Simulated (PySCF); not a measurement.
NO, charge -1, triplet, geometry from GFN2-xTB (a state made from the parent by changing its charge; the spin is typed, not shown lowest) (a gas-phase anion, which may not be bound at this level); CASSCF(4,4)/STO-3G (PySCF).

Here is a job for PySCF.
```python
from pyscf import gto, scf, mcscf
import numpy

mol = gto.Mole()
mol.atom = '''
    N    -0.00000000   -0.00000000   -0.69049312
    O     0.00000000    0.00000000    0.60418148
'''
mol.basis = 'sto-3g'
mol.charge = -1
mol.spin = 2
mol.verbose = 4
mol.build()

mf = scf.ROHF(mol)
mf.kernel()
mc = mcscf.CASSCF(mf, 4, 4)
mc.fix_spin_(ss=2.0)
mc.kernel()
occ = numpy.linalg.eigvalsh(mc.fcisolver.make_rdm1(mc.ci, mc.ncas, mc.nelecas))[::-1]
ss = mc.fcisolver.spin_square(mc.ci, mc.ncas, mc.nelecas)[0]
print('natural occupations', occ.round(4), ' <S^2>', round(ss, 4))
```

Output, abridged:

```
PySCF version 2.14.0

[INPUT] verbose = 4
[INPUT] num. atoms = 2
[INPUT] num. electrons = 16
[INPUT] charge = -1
[INPUT] spin (= nelec alpha-beta = 2S) = 2
[INPUT] symmetry False subgroup None
[INPUT] Mole.unit = angstrom
[INPUT] Symbol           X                Y                Z      unit          X                Y                Z       unit  Magmom
[...]
nuclear repulsion = 22.8890902868721
number of shells = 6
number of NR pGTOs = 30
number of NR cGTOs = 10
basis = sto-3g
ecp = {}

******** <class 'pyscf.scf.rohf.ROHF'> ********
method = ROHF
initial guess = minao
damping factor = 0
level_shift factor = 0
DIIS = <class 'pyscf.scf.diis.CDIIS'>
diis_start_cycle = 1
diis_space = 8
diis_damp = 0
SCF conv_tol = 1e-09
SCF conv_tol_grad = None
SCF max_cycles = 50
direct_scf = True
direct_scf_tol = 1e-13
num. doubly occ = 7  num. singly occ = 2
Set gradient conv threshold to 3.16228e-05
init E= -127.194054447884
[...]
cycle= 1 E= -127.322348263659  delta_E= -0.128  |g|= 0.198  |ddm|= 1.67
[...]
cycle= 2 E= -127.326301452587  delta_E= -0.00395  |g|= 0.126  |ddm|= 0.284
[...]
cycle= 3 E= -127.335069651347  delta_E= -0.00877  |g|= 0.0411  |ddm|= 0.157
[...]
cycle= 4 E= -127.335781153877  delta_E= -0.000712  |g|= 0.0237  |ddm|= 0.0405
[...]
cycle= 5 E= -127.336140340252  delta_E= -0.000359  |g|= 0.00171  |ddm|= 0.0528
[...]
cycle= 6 E= -127.336141659838  delta_E= -1.32e-06  |g|= 6.42e-05  |ddm|= 0.00272
[...]
cycle= 7 E= -127.336141665323  delta_E= -5.48e-09  |g|= 7.45e-06  |ddm|= 0.000263
[...]
cycle= 8 E= -127.336141665381  delta_E= -5.75e-11  |g|= 4.54e-07  |ddm|= 2.55e-05
[...]
Extra cycle  E= -127.336141665381  delta_E= -2.84e-13  |g|= 6.78e-07  |ddm|= 1.25e-06
converged SCF energy = -127.336141665381

******** <class 'pyscf.mcscf.mc1step.CASSCF'> ********
CAS (3e+1e, 4o), ncore = 6, nvir = 0
max_cycle_macro = 50
max_cycle_micro = 4
conv_tol = 1e-07
conv_tol_grad = None
orbital rotation max_stepsize = 0.02
orbital rotation threshold for CI restart = 0.01
augmented hessian ah_max_cycle = 30
augmented hessian ah_conv_tol = 1e-12
augmented hessian ah_linear dependence = 1e-14
augmented hessian ah_level shift = 1e-08
augmented hessian ah_start_tol = 2.5
augmented hessian ah_start_cycle = 3
augmented hessian ah_grad_trust_region = 3
kf_trust_region = 3
kf_interval = 4
ci_response_space = 4
ci_grad_trust_region = 3
with_dep4 0
natorb = False
canonicalization = True
sorting_mo_energy = False
ao2mo_level = 2
internal_rotation = False
******** <class 'pyscf.fci.addons.SpinPenaltyFCISolver'> ********
max. cycles = 50
conv_tol = 1e-08
davidson only = True
linear dependence = 1e-12
level shift = 0.001
max iter space = 12
nroots = 1
pspace_size = 400
spin = None
CASCI E = -127.348875904805  S^2 = 2.0000000
Set conv_tol_grad to 0.000316228
macro iter   1 ( 21 JK    4 micro), CASSCF E = -127.355886588516  dE = -7.01068371e-03  S^2 = 2.0000000
               |grad[o]|=0.0272  |grad[c]|=0.042  |ddm|=0.00847  |maxRot[o]|=0.314
macro iter   2 ( 21 JK    4 micro), CASSCF E = -127.356317052211  dE = -4.30463695e-04  S^2 = 2.0000000
               |grad[o]|=0.0138  |grad[c]|=0.00947  |ddm|=0.00811  |maxRot[o]|=0.0893
macro iter   3 ( 20 JK    4 micro), CASSCF E = -127.355726255497  dE =  5.90796714e-04  S^2 = 2.0000000
               |grad[o]|=0.00497  |grad[c]|=0.0207  |ddm|=0.00125  |maxRot[o]|=0.157
macro iter   4 ( 21 JK    4 micro), CASSCF E = -127.356722287069  dE = -9.96031571e-04  S^2 = 2.0000000
               |grad[o]|=0.00831  |grad[c]|=0.00357  |ddm|=0.00153  |maxRot[o]|=0.0958
macro iter   5 (  9 JK    2 micro), CASSCF E = -127.356923337381  dE = -2.01050313e-04  S^2 = 2.0000000
               |grad[o]|=0.00407  |grad[c]|=0.00327  |ddm|=0.00328  |maxRot[o]|=0.061
macro iter   6 (  9 JK    4 micro), CASSCF E = -127.356939541671  dE = -1.62042892e-05  S^2 = 2.0000000
               |grad[o]|=0.00147  |grad[c]|=0.000366  |ddm|=0.00132  |maxRot[o]|=0.0236
macro iter   7 (  5 JK    2 micro), CASSCF E = -127.356940888548  dE = -1.34687789e-06  S^2 = 2.0000000
               |grad[o]|=0.000235  |grad[c]|=0.000101  |ddm|=8.6e-05  |maxRot[o]|=0.00522
macro iter   8 (  1 JK    1 micro), CASSCF E = -127.356940888573  dE = -2.48547849e-11  S^2 = 2.0000000
               |grad[o]|=2.12e-05  |grad[c]|=4.45e-06  |ddm|=1.2e-06  |maxRot[o]|=    0
1-step CASSCF converged in   8 macro (107 JK  25 micro) steps
CASSCF canonicalization
Density matrix diagonal elements [1.97709794 1.         1.         0.02290206]
CASSCF energy = -127.356940888573
CASCI E = -127.356940888573  E(CI) = -3.45460236304248  S^2 = 2.0000000
natural occupations [1.9771 1.     1.     0.0229]  <S^2> 2.0
```
